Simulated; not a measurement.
## Nudged elastic band run: C$_{2}$H$_{8}$AlNO

The input (input.yaml):

```yaml
crystal:
  periodic: [false, false, false]
  atoms:
    - { symbol: "N", position_ang: [-1.127207, -0.865551, 1.069788] }
    - { symbol: C, position_ang: [0.07928, -1.206431, 0.432345] }
    - { symbol: O, position_ang: [0.6114, -0.156466, -0.395643] }
    - { symbol: C, position_ang: [0.856219, 1.191095, 0.173741] }
    - { symbol: Al, position_ang: [0.150926, 1.248296, -1.65167] }
    - { symbol: H, position_ang: [-1.152895, -0.879413, 2.079029] }
    - { symbol: H, position_ang: [-1.993326, -1.142285, 0.627046] }
    - { symbol: H, position_ang: [-0.015078, -2.054826, -0.263558] }
    - { symbol: H, position_ang: [0.856754, -1.437867, 1.177301] }
    - { symbol: H, position_ang: [0.154021, 1.361889, 1.000611] }
    - { symbol: H, position_ang: [1.902898, 1.263084, 0.49861] }
    - { symbol: H, position_ang: [1.115329, 1.240643, -2.907109] }
    - { symbol: H, position_ang: [-1.418121, 1.403132, -1.82549] }
basis:
  gaussian: { orbitals: def2-SVP }
hamiltonian:
  xc: cam_b3lyp
neb:
  order_check: false
  images: 9
  f_tol: 0.05
  max_iterations: 54
  final_atoms:
    - { symbol: "N", position_ang: [-1.16234757, -1.09899391, 1.01942926] }
    - { symbol: C, position_ang: [0.12217897, -1.27772898, 0.47077448] }
    - { symbol: O, position_ang: [0.62032465, -0.20125765, -0.35868301] }
    - { symbol: C, position_ang: [0.8874343, 1.13845968, 0.21656226] }
    - { symbol: Al, position_ang: [0.06178443, 1.21333917, -1.5586573] }
    - { symbol: H, position_ang: [-1.22296537, -0.363937, 1.71765453] }
    - { symbol: H, position_ang: [-1.89427113, -0.98302436, 0.32308891] }
    - { symbol: H, position_ang: [0.13847481, -2.15229796, -0.19423139] }
    - { symbol: H, position_ang: [0.86319632, -1.41461509, 1.27302642] }
    - { symbol: H, position_ang: [0.25283852, 1.30310557, 1.09969658] }
    - { symbol: H, position_ang: [1.95207607, 1.21895629, 0.47153092] }
    - { symbol: H, position_ang: [0.92361476, 1.26338081, -2.88218775] }
    - { symbol: H, position_ang: [-1.52213877, 1.31991343, -1.58300293] }
  initial_path:
    images:
      - { positions_ang: [[-1.127207, -0.865551, 1.069788], [0.07928, -1.206431, 0.432345], [0.6114, -0.156466, -0.395643], [0.856219, 1.191095, 0.173741], [0.150926, 1.248296, -1.65167], [-1.152895, -0.879413, 2.079029], [-1.993326, -1.142285, 0.627046], [-0.015078, -2.054826, -0.263558], [0.856754, -1.437867, 1.177301], [0.154021, 1.361889, 1.000611], [1.902898, 1.263084, 0.49861], [1.115329, 1.240643, -2.907109], [-1.418121, 1.403132, -1.82549]] }
      - { positions_ang: [[-1.13280898, -0.95903924, 1.13997794], [0.07774426, -1.23653566, 0.48847353], [0.48300563, -0.24985701, -0.41813315], [0.7990676, 1.09235338, 0.07605019], [0.16718888, 1.33938663, -1.72330035], [-1.26368646, -0.78158316, 1.91890837], [-1.86301011, -1.34893309, 0.8909383], [0.05204614, -2.12296897, -0.12168618], [0.8669663, -1.35222874, 1.22814164], [0.1134035, 1.33399496, 0.90448317], [1.83820791, 1.14433602, 0.38388002], [1.20211667, 1.40678171, -2.89279384], [-1.32004133, 1.69959316, -1.85993863]] }
      - { positions_ang: [[-1.13841096, -1.05252748, 1.21016788], [0.07620852, -1.26664033, 0.54460206], [0.35461127, -0.34324802, -0.4406233], [0.74191621, 0.99361177, -0.02164062], [0.18345175, 1.43047726, -1.79493071], [-1.37447791, -0.68375332, 1.75878774], [-1.73269422, -1.55558118, 1.1548306], [0.11917027, -2.19111194, 0.02018565], [0.87717859, -1.26659047, 1.27898228], [0.072786, 1.30610093, 0.80835533], [1.77351781, 1.02558803, 0.26915004], [1.28890433, 1.57292042, -2.87847869], [-1.22196167, 1.99605433, -1.89438727]] }
      - { positions_ang: [[-1.14401294, -1.14601572, 1.28035782], [0.07467278, -1.29674499, 0.60073059], [0.2262169, -0.43663902, -0.46311345], [0.68476481, 0.89487015, -0.11933143], [0.19971463, 1.52156789, -1.86656106], [-1.48526937, -0.58592348, 1.59866711], [-1.60237833, -1.76222927, 1.41872291], [0.18629441, -2.25925491, 0.16205747], [0.88739089, -1.18095221, 1.32982292], [0.03216851, 1.27820689, 0.7122275], [1.70882772, 0.90684005, 0.15442006], [1.375692, 1.73905914, -2.86416353], [-1.123882, 2.29251549, -1.9288359]] }
      - { positions_ang: [[-1.14961491, -1.23950396, 1.35054776], [0.07313703, -1.32684965, 0.65685912], [0.09782253, -0.53003003, -0.4856036], [0.62761342, 0.79612854, -0.21702224], [0.21597751, 1.61265852, -1.93819141], [-1.59606083, -0.48809364, 1.43854647], [-1.47206245, -1.96887736, 1.68261521], [0.25341855, -2.32739789, 0.30392929], [0.89760319, -1.09531395, 1.38066356], [-0.00844899, 1.25031285, 0.61609967], [1.64413762, 0.78809207, 0.03969008], [1.46247966, 1.90519785, -2.84984838], [-1.02580234, 2.58897665, -1.96328454]] }
      - { positions_ang: [[-1.15521689, -1.3329922, 1.4207377], [0.07160129, -1.35695432, 0.71298765], [-0.03057183, -0.62342104, -0.50809375], [0.57046202, 0.69738692, -0.31471305], [0.23224038, 1.70374915, -2.00982176], [-1.70685228, -0.3902638, 1.27842584], [-1.34174656, -2.17552545, 1.94650751], [0.32054269, -2.39554086, 0.44580111], [0.90781549, -1.00967568, 1.43150421], [-0.04906649, 1.22241881, 0.51997183], [1.57944753, 0.66934409, -0.0750399], [1.54926733, 2.07133656, -2.83553322], [-0.92772267, 2.88543781, -1.99773317]] }
      - { positions_ang: [[-1.15664303, -1.28619254, 1.34047601], [0.08171683, -1.34110925, 0.66454502], [0.09960746, -0.53898836, -0.4782116], [0.63385648, 0.78560147, -0.20845799], [0.19814919, 1.60566715, -1.91958887], [-1.6100749, -0.38499844, 1.36627158], [-1.45225147, -1.93702523, 1.62182379], [0.28412911, -2.34689228, 0.31779461], [0.89889165, -1.09066356, 1.39980865], [0.01131451, 1.23855616, 0.63591678], [1.65397324, 0.77926653, 0.03427426], [1.42413681, 1.90974541, -2.84486413], [-1.04660589, 2.57233294, -1.91478712]] }
      - { positions_ang: [[-1.15806916, -1.23939288, 1.26021433], [0.09183236, -1.32526418, 0.61610238], [0.22978676, -0.45455568, -0.44832945], [0.69725094, 0.87381602, -0.10220293], [0.164058, 1.50758516, -1.82935598], [-1.51329752, -0.37973308, 1.45411732], [-1.56275638, -1.69852502, 1.29714007], [0.24771553, -2.2982437, 0.18978811], [0.88996782, -1.17165145, 1.36811309], [0.07169551, 1.25469352, 0.75186173], [1.72849895, 0.88918897, 0.14358843], [1.2990063, 1.74815426, -2.85419503], [-1.16548911, 2.25922806, -1.83184107]] }
      - { positions_ang: [[-1.1594953, -1.19259322, 1.17995264], [0.1019479, -1.30941912, 0.56765975], [0.35996606, -0.37012301, -0.4184473], [0.76064539, 0.96203058, 0.00405214], [0.12996681, 1.40950316, -1.73912309], [-1.41652014, -0.37446772, 1.54196305], [-1.6732613, -1.4600248, 0.97245635], [0.21130196, -2.24959512, 0.06178161], [0.88104399, -1.25263933, 1.33641753], [0.13207652, 1.27083087, 0.86780668], [1.80302466, 0.99911141, 0.25290259], [1.17387579, 1.58656311, -2.86352594], [-1.28437233, 1.94612319, -1.74889502]] }
      - { positions_ang: [[-1.16092144, -1.14579356, 1.09969095], [0.11206344, -1.29357405, 0.51921712], [0.49014535, -0.28569033, -0.38856516], [0.82403985, 1.05024513, 0.1103072], [0.09587562, 1.31142117, -1.64889019], [-1.31974276, -0.36920236, 1.62980879], [-1.78376621, -1.22152458, 0.64777263], [0.17488838, -2.20094654, -0.06622489], [0.87212015, -1.33362721, 1.30472198], [0.19245752, 1.28696822, 0.98375163], [1.87755036, 1.10903385, 0.36221676], [1.04874527, 1.42497196, -2.87285684], [-1.40325555, 1.63301831, -1.66594897]] }
      - { positions_ang: [[-1.16234757, -1.09899391, 1.01942926], [0.12217897, -1.27772898, 0.47077448], [0.62032465, -0.20125765, -0.35868301], [0.8874343, 1.13845968, 0.21656226], [0.06178443, 1.21333917, -1.5586573], [-1.22296537, -0.363937, 1.71765453], [-1.89427113, -0.98302436, 0.32308891], [0.13847481, -2.15229796, -0.19423139], [0.86319632, -1.41461509, 1.27302642], [0.25283852, 1.30310557, 1.09969658], [1.95207607, 1.21895629, 0.47153092], [0.92361476, 1.26338081, -2.88218775], [-1.52213877, 1.31991343, -1.58300293]] }
```

Command:

```bash
$ dft run input.yaml --threads 2 --pin off --max-ram 3072MiB --backend cpu --events-out ev --progress --plain --runs-dir out
```

Output, in part (warnings, iteration lines, the closing report on the highest movable image, with atoms numbered from 0):

```
NEB end point (image 0): max|allowed force component| = 1.064e-2 eV/Å (the criterion of neb.relax_end_points is 1.000e-2)
NEB end point (image 10): max|allowed force component| = 4.578e-3 eV/Å (the criterion of neb.relax_end_points is 1.000e-2)
NEB iter   1: max|band force component| = 6.561e1 eV/Å  barrier→ = 10.9324 eV  barrier← = 11.0428 eV  Δτ_max = 0.2000 Å  (291 SCF iters)
NEB iter   2: max|band force component| = 1.278e1 eV/Å  barrier→ = 2.0154 eV  barrier← = 2.1258 eV  Δτ_max = 0.2000 Å  (279 SCF iters)
NEB iter   3: max|band force component| = 7.693e0 eV/Å  barrier→ = 0.8770 eV  barrier← = 0.9874 eV  Δτ_max = 0.2000 Å  (260 SCF iters)
NEB iter   4: max|band force component| = 3.265e0 eV/Å  barrier→ = 0.6215 eV  barrier← = 0.7319 eV  Δτ_max = 0.2000 Å  (267 SCF iters)
NEB iter   5: max|band force component| = 2.271e0 eV/Å  barrier→ = 0.5109 eV  barrier← = 0.6214 eV  Δτ_max = 0.2000 Å  (259 SCF iters)
NEB iter   6: max|band force component| = 1.229e0 eV/Å  barrier→ = 0.3701 eV  barrier← = 0.4806 eV  Δτ_max = 0.2000 Å  (258 SCF iters)
NEB iter   7: max|band force component| = 1.105e0 eV/Å  barrier→ = 0.3173 eV  barrier← = 0.4277 eV  Δτ_max = 0.2000 Å  (258 SCF iters)
NEB iter   8: max|band force component| = 6.191e-1 eV/Å  barrier→ = 0.2116 eV  barrier← = 0.3221 eV  Δτ_max = 0.1978 Å  (257 SCF iters)
NEB iter   9: max|band force component| = 6.943e-1 eV/Å  barrier→ = 0.2622 eV  barrier← = 0.3726 eV  Δτ_max = 0.1016 Å  (251 SCF iters)
NEB iter  10: max|band force component| = 5.214e-1 eV/Å  barrier→ = 0.1740 eV  barrier← = 0.2844 eV  Δτ_max = 0.0989 Å  (243 SCF iters)
NEB iter  11: max|band force component| = 5.537e-1 eV/Å  barrier→ = 0.1645 eV  barrier← = 0.2750 eV  Δτ_max = 0.1001 Å  (239 SCF iters)
NEB iter  12: max|band force component| = 2.358e-1 eV/Å  barrier→ = 0.1080 eV  barrier← = 0.2184 eV  CI = image 5  Δτ_max = 0.0971 Å  (246 SCF iters)
NEB iter  13: max|band force component| = 2.969e-1 eV/Å  barrier→ = 0.0962 eV  barrier← = 0.2066 eV  CI = image 5  Δτ_max = 0.0487 Å  (233 SCF iters)
NEB iter  14: max|band force component| = 1.136e-1 eV/Å  barrier→ = 0.0776 eV  barrier← = 0.1881 eV  CI = image 5  Δτ_max = 0.0971 Å  (228 SCF iters)
NEB iter  15: max|band force component| = 2.632e-1 eV/Å  barrier→ = 0.0798 eV  barrier← = 0.1902 eV  CI = image 5  Δτ_max = 0.0491 Å  (233 SCF iters)
NEB iter  16: max|band force component| = 1.085e-1 eV/Å  barrier→ = 0.0574 eV  barrier← = 0.1679 eV  CI = image 5  Δτ_max = 0.0973 Å  (228 SCF iters)
NEB iter  17: max|band force component| = 1.758e-1 eV/Å  barrier→ = 0.0433 eV  barrier← = 0.1538 eV  CI = image 5  Δτ_max = 0.0491 Å  (241 SCF iters)
NEB iter  18: max|band force component| = 1.726e-1 eV/Å  barrier→ = 0.0369 eV  barrier← = 0.1473 eV  CI = image 5  Δτ_max = 0.0489 Å  (233 SCF iters)
NEB iter  19: max|band force component| = 1.506e-1 eV/Å  barrier→ = 0.0317 eV  barrier← = 0.1421 eV  CI = image 5  Δτ_max = 0.0245 Å  (235 SCF iters)
NEB iter  20: max|band force component| = 9.114e-2 eV/Å  barrier→ = 0.0277 eV  barrier← = 0.1382 eV  CI = image 5  Δτ_max = 0.0490 Å  (230 SCF iters)
NEB iter  21: max|band force component| = 5.610e-2 eV/Å  barrier→ = 0.0210 eV  barrier← = 0.1315 eV  CI = image 5  Δτ_max = 0.0488 Å  (234 SCF iters)
NEB iter  22: max|band force component| = 5.018e-2 eV/Å  barrier→ = 0.0203 eV  barrier← = 0.1308 eV  CI = image 5  Δτ_max = 0.0244 Å  (214 SCF iters)
NEB iter  23: max|band force component| = 3.428e-2 eV/Å  barrier→ = 0.0209 eV  barrier← = 0.1314 eV  CI = image 5  Δτ_max = 0.0245 Å  (227 SCF iters)
NEB iter  24: max|band force component| = 4.754e-2 eV/Å  barrier→ = 0.0192 eV  barrier← = 0.1297 eV  CI = image 5  Δτ_max = 0.0490 Å  (27 SCF iters)
NEB iter  25: max|band force component| = 1.013e-1 eV/Å  barrier→ = 0.0185 eV  barrier← = 0.1289 eV  CI = image 5  Δτ_max = 0.0246 Å  (26 SCF iters)
NEB iter  26: max|band force component| = 9.806e-2 eV/Å  barrier→ = 0.0162 eV  barrier← = 0.1267 eV  CI = image 5  Δτ_max = 0.0490 Å  (235 SCF iters)
NEB iter  27: max|band force component| = 8.994e-2 eV/Å  barrier→ = 0.0116 eV  barrier← = 0.1221 eV  CI = image 5  Δτ_max = 0.0490 Å  (238 SCF iters)
NEB iter  28: max|band force component| = 1.445e-1 eV/Å  barrier→ = 0.0079 eV  barrier← = 0.1183 eV  CI = image 5  Δτ_max = 0.0246 Å  (231 SCF iters)
NEB iter  29: max|band force component| = 1.003e-1 eV/Å  barrier→ = 0.0064 eV  barrier← = 0.1169 eV  CI = image 5  Δτ_max = 0.0245 Å  (221 SCF iters)
NEB iter  30: max|band force component| = 1.029e-1 eV/Å  barrier→ = 0.0053 eV  barrier← = 0.1158 eV  CI = image 5  Δτ_max = 0.0245 Å  (228 SCF iters)
NEB iter  31: max|band force component| = 5.552e-2 eV/Å  barrier→ = 0.0044 eV  barrier← = 0.1149 eV  CI = image 5  Δτ_max = 0.0490 Å  (220 SCF iters)
NEB iter  32: max|band force component| = 6.495e-2 eV/Å  barrier→ = 0.0027 eV  barrier← = 0.1132 eV  CI = image 5  Δτ_max = 0.0245 Å  (228 SCF iters)
NEB iter  33: max|band force component| = 3.338e-2 eV/Å  barrier→ = 0.0019 eV  barrier← = 0.1124 eV  CI = image 5  Δτ_max = 0.0000 Å  (457 SCF iters)
Total energy: -12328.55741364 eV, -453.0661283549 hartree
Atom 0 at    -1.108504    -0.914762     1.117928 Å, force     0.022380     0.003318     0.001569 eV/Å
Atom 1 at     0.084458    -1.211711     0.447498 Å, force    -0.001184     0.001094    -0.025854 eV/Å
Atom 2 at     0.565379    -0.150373    -0.404169 Å, force     0.015785    -0.032423     0.002997 eV/Å
Atom 3 at     0.821628     1.195765     0.151220 Å, force     0.002678     0.033904     0.022087 eV/Å
Atom 4 at     0.153620     1.237942    -1.689262 Å, force    -0.007109     0.000716    -0.004187 eV/Å
Atom 5 at    -1.101621    -0.794141     2.118935 Å, force    -0.013104     0.004614     0.008857 eV/Å
Atom 6 at    -1.989769    -1.193965     0.712168 Å, force    -0.013157     0.002754    -0.001609 eV/Å
Atom 7 at    -0.010538    -2.065432    -0.240540 Å, force     0.001595    -0.001571    -0.003523 eV/Å
Atom 8 at     0.895433    -1.414326     1.164530 Å, force    -0.005193    -0.002260     0.006480 eV/Å
Atom 9 at     0.108351     1.391385     0.963997 Å, force     0.005251    -0.002002    -0.004718 eV/Å
Atom 10 at     1.863375     1.260143     0.494766 Å, force    -0.003901    -0.002951    -0.004588 eV/Å
Atom 11 at     1.144749     1.191083    -2.923053 Å, force    -0.002255     0.002051    -0.000755 eV/Å
Atom 12 at    -1.406361     1.433692    -1.899019 Å, force    -0.001787    -0.007244     0.003244 eV/Å
Dipole moment:    -0.188763    -0.531949     0.722581 e Å
```

It converged. The band force fell under the threshold earlier too, but the program's further tests of the path sent the band on. The top lies less than 8 meV above the higher end, about what the thresholds resolve: that end is a shoulder or a very shallow well. A vibrational analysis at the climbing image gives one clearly imaginary mode, 267i cm⁻¹: a first-order saddle point.

Final band (atoms are numbered from 1 in the order of the input):

```
image  path coordinate (Å)  energy (kJ/mol)  height of N1 over the plane of its neighbours (Å)
    0                 0.00              0.0                                              -0.20
    1                 0.05              0.0                                              -0.17
    2                 0.10              0.0                                              -0.20
    3                 0.16              0.1                                              -0.21
    4                 0.21              0.1                                              -0.19
    5                 0.26              0.2                                              -0.14
    6                 0.52             -3.8                                               0.11
    7                 0.78             -9.4                                               0.28
    8                 1.04            -10.2                                               0.30
    9                 1.29            -10.5                                               0.30
   10                 1.55            -10.7                                               0.31
```

The run took 14 min on 2 threads of AMD EPYC 7R13 Processor (Zen 3), with other jobs on the host, peak memory 0.36 GiB.
